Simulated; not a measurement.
Species: neutral protactinium. Configuration: [Rn] 5f2 6d1 7s2. All-electron calculation, scalar-relativistic Kohn-Sham, LDA (Slater exchange, Perdew-Wang correlation), spin-unpolarised, spherical densities, finite nucleus; Fermi nuclear charge, rms radius 5.6995 fm; hard spherical wall at 3 bohr. Program: a radial shooting solver on a logarithmic mesh with Libxc functionals.

Radial electron density D(r) = 4 pi r^2 rho(r):

r (bohr)  D(r) (e/bohr)
0.001893          45.88
0.002485          61.78
0.003262          80.37
0.004282         100.00
0.00562           117.5
0.007377          128.8
0.009683          130.3
0.01271           123.0
0.01682           115.4
0.02207           122.0
0.02897           147.7
0.03803           174.5
0.04992           172.7
0.06552           147.2
0.086             145.5
0.1129            169.5
0.1494            150.1
0.1961            106.6
0.2573            115.0
0.3378            114.6
0.4434            67.40
0.5819            41.32
0.7638            34.08
1.003             21.77
1.327             13.49
1.741             9.694
2.286             6.086

D(r) has 4 maxima, at r = 0.00880, 0.0429, 0.120, 0.297 bohr, and minima at 0.0176, 0.0763, 0.212 bohr, inside which lie 1.85, 10.90, 30.10 electrons.

Timing: the run behind this took 0.24 s of wall time on one thread (processor not recorded).
